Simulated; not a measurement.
Reaction (ligand exchange at the Si–N bond): `N[SiH]1C[SiH2][SiH2]1` + H–F → `F[SiH]1C[SiH2][SiH2]1` + NH₃

Gas-phase electronic energies from the program, PBE0-D4/def2-TZVP geometries. CCSD(T)/CBS adds triple-zeta CCSD(T) − MP2 to the extrapolated MP2 energy (def2 sets, frozen cores). This one scheme is used for every species. Functionals use def2-TZVPP. B3LYP here is the variant with VWN-RPA as its local correlation; programs differ in this. One conformer a species, not always the lowest.

```
       level  ΔE (kJ/mol)
    B3LYP-D4        -83.6
HF/CBS(def2)        -98.9
```

Q: What does CCSD(T)/CBS give? (Best estimate.)

A: The calculation gave: -78.5 kJ/mol. The listed levels differ from it by -5.1, -20.4 kJ/mol.

Largest T1 diagnostic among the species: 0.013.

The D4 term adds +6.6 kJ/mol with B3LYP and +3.8 kJ/mol with PBE0; it sums over pairs of atoms, weighted by their polarisabilities, and B3LYP, whose exchange is more repulsive, gets the larger term. In def2-TZVPP, CCSD(T) changes the Hartree–Fock value by +19.0 kJ/mol (the triples alone add +2.9 kJ/mol) and MP2 changes it by +22.6 kJ/mol.

CCSD(T)/CBS has its own doubt, a few kJ/mol and more with outer-core shells, so smaller differences from it don't rank the levels.

Wall-clock times of runs on species here (2 to 14 atoms): PBE0-D4/def2-TZVPP single point (4 runs), 0.15 to 4 s each; CCSD(T)/def2-TZVPP single point (4 runs), 0.25 s to 3.8 min each. They ran on 2 to 4 threads of various AMD EPYC, Arm Neoverse and Intel Xeon processors (where recorded). Some hosts were shared, so the times are rough. The program was a development build.
